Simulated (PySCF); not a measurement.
Al(H)(Et)(vinyl) (C4H9Al), SMILES C=[CH][AlH][CH2]C. Heavy atoms are numbered as in [AlH:1]([CH2:3][CH3:4])[CH:10]=[CH2:11]. Hydrogens are named by the atom that carries them.

The structure is a stationary point at B3LYP-D3(BJ)/def2-SVP. The structure was generated by enumeration; whether it is a known compound was not checked. One conformer was computed; it need not be the lowest.

Level of theory: PySCF with PBE0/def2-TZVP.

ESP charges are fitted to the potential on shells at 1.4 to 2.0 van der Waals radii. Atomic charges (e), one atom of each kind:

```csv
atom,Löwdin,IAO,meta-Löwdin,ESP fit,Mulliken
Al1 (AlH),0.36,0.89,0.68,0.62,0.45
H on Al1,-0.11,-0.21,-0.15,-0.27,[?]
C3 (CH2),-0.43,-0.63,-0.50,-0.06,[?]
C4 (CH3),-0.34,-0.41,-0.32,-0.25,-0.39
H on C3,0.15,0.14,0.12,-0.01,0.13
H on C4,0.12,0.13,0.11,0.05,[?]
C10 (CH),-0.32,-0.50,-0.40,-0.27,[?]
C11 (CH2),-0.20,-0.26,-0.20,-0.44,-0.25
H on C10,0.14,0.15,0.12,0.12,0.12
H on C11,0.12,0.15,0.12,0.19,[?]
```

Task: Fill in the missing entries. (An estimate is asked for; the answer gives what the named calculation found.)

Result: 
- H on Al1, Mulliken: -0.10
- C3 (CH2), Mulliken: -0.41
- H on C4, Mulliken: 0.12
- C10 (CH), Mulliken: -0.30
- H on C11, Mulliken: 0.12
